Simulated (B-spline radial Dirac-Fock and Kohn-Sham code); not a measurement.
## Radiative decay of the M5 hole in Th⁴⁺

System: Th⁴⁺, [Xe] 4f14 5d10 6s2 6p6.

Method: independent-particle radiative and Coulomb Auger rates from relativistic LDA hole-state orbitals, with Dirac-Fock energies. Computed with a radial finite-basis atomic code.

| line | multipole | energy (eV) | rate (s⁻¹) | share (%) |
| --- | --- | --- | --- | --- |
| Mζ1 (M5-N3) | E1 | 2360.8 | 6.09e+12 | 2.81 |
| Mα2 (M5-N6) | E1 | 2989.8 | 1.01e+13 | 4.68 |
| Mα1 (M5-N7) | E1 | 2999.0 | 1.99e+14 | 91.7 |
| M5-O3 | E1 | 3145.5 | 1.38e+12 | 0.637 |
| M5-P3 | E1 | 3320.9 | 2.70e+11 | 0.125 |

The listed lines hold 100.0 % of the radiative rate. The radiative width is 0.143 eV in the length form and 0.143 eV in the velocity form; the two differ because the transition energies are not eigenvalue differences of the potential that gave the orbitals.
